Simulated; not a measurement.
Coulomb parameter of the 5d shell of the tungsten ion W+ in the model configuration [Xe] 4f14 5d2.5 6s1 6p1.5, as a second difference U = [E(n + 0.5) + E(n - 0.5) - 2 E(n)] / (0.5)^2 with all orbitals relaxed. "Bare": the charge of the atom changes with n. "Screened": the 6p shell takes up the change at fixed total charge, which measures U(5d,5d) + U(6p,6p) - 2 U(5d,6p). All-electron calculation, Dirac Kohn-Sham, BLYP, spin-unpolarised, spherical densities, point nucleus; open shells are shared between the two j in proportion to 2j + 1. Program: a radial shooting solver on a logarithmic mesh with Libxc functionals. Estimate both.

Answer. U(bare) = 9.966 eV, U(screened by 6p) = 1.965 eV, against the Slater integral F0(5d,5d) = 13.342 eV with frozen orbitals.

Run times: 5 timed runs behind this took 0.35 to 0.38 s of wall time each (median 0.36 s), on one thread (processor not recorded).
